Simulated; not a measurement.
Reactions of CH7BrO2Si2 (`C[Si](O)(Br)O[SiH3]`).

Computed with an electronic-structure code on PBE0-D4/def2-TZVP structures; ΔE is electronic, products minus reactants. CCSD(T)/CBS is the MP2 limit (def2-TZVPP, def2-QZVPP) plus CCSD(T) − MP2 in def2-TZVPP, frozen cores. This one scheme is used for every species. Double bonds are as drawn, so ΔE can hold a change between cis and trans. DFT in def2-TZVPP. Triplets are unrestricted, without spin–orbit coupling. For Br outer-core shells are correlated without core-valence functions, which leaves a few kJ/mol of doubt a bond. Scalar relativity is left out up to krypton. Each species was taken in one conformer, which may not be the lowest.

```
                                                                              reaction  CCSD(T)/CBS(def2) (kcal/mol)
                                          `C[Si](O)(Br)O[SiH3]` → `CO[SiH](Br)O[SiH3]`                          26.9
                                    `C[Si](O)(Br)O[SiH3]` → `C[Si](O)(O)Br` + `[SiH2]`                          81.7
                            `C[Si](O)(Br)O[SiH3]` + HCl → `C[Si](O)(Cl)Br` + `O[SiH3]`                           7.2
`C[Si](O)(Br)O[SiH3]` + `O/C=[CH]\[AlH2]` → `O/C=[C](\[AlH2])[SiH3]` + `C[Si](O)(O)Br`                             ?
                                       `C[Si](O)(Br)O[SiH3]` → CH₃OH + `[SiH3]O[Si]Br`                             ?
                                `C[Si](O)(Br)O[SiH3]` + H₂ → `O[SiH](Br)O[SiH3]` + CH₄                          -2.5
                       `C[Si](O)(Br)O[SiH3]` → `[CH2]` (triplet) + `O[SiH](Br)O[SiH3]`                         117.8
                             `C[Si](O)(Br)O[SiH3]` + H₂O → `C[Si](O)(O)Br` + `O[SiH3]`                             ?
                                        `C[Si](O)(Br)O[SiH3]` → `CO[SiH3]` + `O[Si]Br`                          90.9
                                 `C[Si](O)(Br)O[SiH3]` + H₂ → `C[SiH](O)O[SiH3]` + HBr                          23.1
```

Problem. Fill in the missing values. (An estimate is asked.)

Solution. The program gave: `C[Si](O)(Br)O[SiH3]` + `O/C=[CH]\[AlH2]` → `O/C=[C](\[AlH2])[SiH3]` + `C[Si](O)(O)Br`: +21.7 kcal/mol; `C[Si](O)(Br)O[SiH3]` → CH₃OH + `[SiH3]O[Si]Br`: +88.0 kcal/mol; `C[Si](O)(Br)O[SiH3]` + H₂O → `C[Si](O)(O)Br` + `O[SiH3]`: +5.8 kcal/mol.

Largest T1 diagnostic: 0.014, for `[SiH2]`.

Wall times of runs on species here (2 to 13 atoms): PBE0-D4/def2-TZVPP single point (20 runs), 0.05 to 14 s each on 2 to 4 threads, plus one NVIDIA H100 GPU for 3 of the runs; CCSD(T)/def2-TZVPP single point (20 runs), 0.1 s to 6.8 min each on 2 to 4 threads, plus one NVIDIA H100 GPU for 4 of the runs; PBE0-D4/def2-TZVP relaxation (20 runs), 0.15 s to 4.5 min each on 2 to 4 threads, plus one NVIDIA H100 GPU for 4 of the runs; PBE0-D4/def2-TZVP vibrational analysis (16 runs), 0.15 s to 5.1 min each on 2 to 4 threads, plus one NVIDIA H100 GPU for one of the runs. They ran on various AMD EPYC and Arm Neoverse processors (where recorded). Some hosts and some GPUs were shared with other jobs. The program was a development build.
